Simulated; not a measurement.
`C#C[SiH](Cl)Cl` + `N=CO` → `C#COC=N` + dichlorosilane  (substitution at a C–Si bond)

Computed with an electronic-structure code on PBE0-D4/def2-TZVP structures; ΔE is electronic, products minus reactants. CCSD(T)/CBS adds triple-zeta CCSD(T) − MP2 to the extrapolated MP2 energy (def2 sets, frozen cores). This one scheme is used for every species. Functionals use def2-TZVPP. Each species was taken in one conformer, which may not be the lowest.

CCSD(T)/CBS gives +154.3 kJ/mol.

Question: Another level gave +140.3 kJ/mol. Which?
A. HF/def2-TZVPP
B. SCS-MP2/def2-TZVPP
C. LC-ωPBE/def2-TZVPP
D. PBE/def2-TZVPP

Answer: C. LC-ωPBE 140.3, HF/def2-TZVPP 149.0, PBE 134.4, SCS-MP2/def2-TZVPP 154.7 kJ/mol.

Largest T1 diagnostic among the species: 0.015.

From BLYP to BHLYP (50 % exact exchange), in def2-TZVPP and without D4, ΔE moves by +9.0 kJ/mol. At CCSD(T), def2-SVP lies −16.7 kJ/mol from the extrapolated value and def2-TZVPP −3.5 kJ/mol.

CCSD(T)/CBS has its own doubt, a few kJ/mol and more with outer-core shells, so smaller differences from it don't rank the levels.

Wall times of runs on species here (5 to 8 atoms): LC-wPBE/def2-TZVPP single point (2 runs), 0.9 to 2.6 s each; PBE0-D4/def2-TZVP vibrational analysis (4 runs), 23 s to 4.8 min each. They ran on 2 threads of Arm Neoverse V1 or Arm Neoverse V2 (where recorded). Some hosts were shared, and the program was a development build.
